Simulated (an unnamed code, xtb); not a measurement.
# C3H2Cl3F: 7 structures ranked

7 gas-phase structures of C3H2Cl3F, from a drawn sample of its isomers (lower ones may exist). Each was relaxed with GFN2-xTB; where two conformers were screened, the lower at r2SCAN-D4/def2-SVP is listed:

A. `F/C=C/C(Cl)(Cl)Cl`, a singlet
B. `FC(Cl)(Cl)/C=C\Cl`, a singlet
C. `F/C(=C\Cl)C(Cl)Cl`, a singlet
D. `FC(Cl)(Cl)/C=C/Cl`, a singlet
E. `F/C=C\C(Cl)(Cl)Cl`, a singlet
F. `FCC(Cl)=C(Cl)Cl`, a singlet
G. `C=C(F)C(Cl)(Cl)Cl`, a singlet

Task: Which do you expect lowest at r2SCAN-D4/def2-SVP, and how would the others follow?

Result: Calculated order at r2SCAN-D4/def2-SVP: D (0.0), B (2.9), F (7.3), C (7.7), A (8.7), G (8.9), E (11.4) kcal/mol. Less than 1 kcal/mol parts F and C; C and A; A and G, so the order within those pairs means little.

Energies above the lowest of each column, in kcal/mol; the last columns are at PBE-D3(BJ)/def2-SVP geometries and were run for some of them only (a dash: not run or not comparable):

```tsv
structure	GFN2-xTB	HF/STO-3G	r2SCAN-D4/def2-SVP	PBE-D3(BJ)/def2-SVP	CCSD(T)/def2-SVP + ΔMP2/def2-TZVPP
D	4.2	0.0	0.0	0.0	0.0
B	6.2	1.9	2.9	2.5	3.3
F	0.0	8.5	7.3	5.2	3.5
C	6.9	2.9	7.7	4.5	3.4
A	6.4	8.0	8.7	7.5	–
G	9.2	10.1	8.9	–	–
E	8.4	9.4	11.4	–	–
```

CCSD(T)/def2-SVP + ΔMP2/def2-TZVPP puts D lowest of those it was run on; GFN2-xTB picks F. CCSD(T)/def2-SVP + ΔMP2/def2-TZVPP orders those it was run on as D (0.0), B (3.3), C (3.4), F (3.5) kcal/mol. Less than 1 kcal/mol parts B and C; C and F, so the order within those pairs means little. Some further structures that were screened fall inside this span and aren't listed. Flexible structures stand in one conformer each, not always the lowest. Frequencies (GFN2-xTB) were run for B, C, D, F alone. ΔMP2 is the change of the MP2 energy from the smaller to the larger basis.

Over these structures GFN2-xTB departs from r2SCAN-D4/def2-SVP by 2.9 kcal/mol on average once a common shift is removed. The r2SCAN-D4/def2-SVP energy: about 2.2 s on a shared host (unnamed code, xtb 6.7.1).

Hardware used for the timed runs behind this: 2 threads of Intel Xeon at 2.7 GHz. The machines were shared, and the unnamed code was a development build.
